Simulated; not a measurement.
Basis sets compared for W(C6H5OMe)2 (C14H16O2W). Charge 0, multiplicity 1. Geometry PBE-D4/def2-SVP. The program on 2 threads of AMD EPYC 7R13 on a shared host and a share (18 GiB) of an NVIDIA H100 80GB HBM3; times are rough, and most runs start from earlier orbitals.

```xyz
33

W     0.051    0.060    0.097
C     0.626    1.336   -1.788
O     1.412    1.009   -2.856
C     2.813    0.960   -2.657
C    -0.738    0.924   -1.869
C    -1.662    1.259   -0.815
C    -1.192    2.008    0.308
C     0.191    2.313    0.451
C     1.128    1.933   -0.582
H     3.249    0.545   -3.586
H     3.071    0.297   -1.800
H     3.250    1.969   -2.481
H    -1.070    0.379   -2.765
H    -2.726    0.995   -0.908
H    -1.886    2.251    1.128
H     0.553    2.836    1.349
H     2.185    2.220   -0.486
C    -1.025   -1.804    1.033
O    -2.354   -2.115    1.073
C    -3.178   -1.388    1.966
C    -0.333   -2.181   -0.157
C     1.083   -1.940   -0.281
C     1.779   -1.320    0.802
C     1.071   -0.832    1.937
C    -0.357   -1.029    2.040
H    -4.222   -1.685    1.746
H    -3.066   -0.291    1.808
H    -2.960   -1.626    3.031
H    -0.896   -2.687   -0.954
H     1.626   -2.287   -1.173
H     2.856   -1.113    0.708
H     1.607   -0.301    2.738
H    -0.885   -0.694    2.945
```

In the def2 sets W takes a core potential; there is no spin–orbit coupling. Single mean-field runs in def2-TZVP are fitted with def2-universal-jkfit.

```csv
level,functions,energy (Eh),HOMO (eV),LUMO (eV),wall time
PBE-D4/def2-SVP,336,-759.3713,-2.98,-1.30,3.2 s
PBE0-D4/def2-SVP,336,-759.3705,-4.00,-0.56,3.6 s
```

Task: Estimate the rows for PBE-D4/def2-TZVP, PBE0-D4/def2-TZVP (with forces).

Result: 
| level | functions | energy (Eh) | HOMO (eV) | LUMO (eV) | wall time |
| --- | --- | --- | --- | --- | --- |
| PBE-D4/def2-TZVP | 632 | -760.1345 | -3.04 | -1.37 | 7 s |
| PBE0-D4/def2-TZVP (with forces) | 632 | -760.1296 | -3.98 | -0.59 | 11 s |
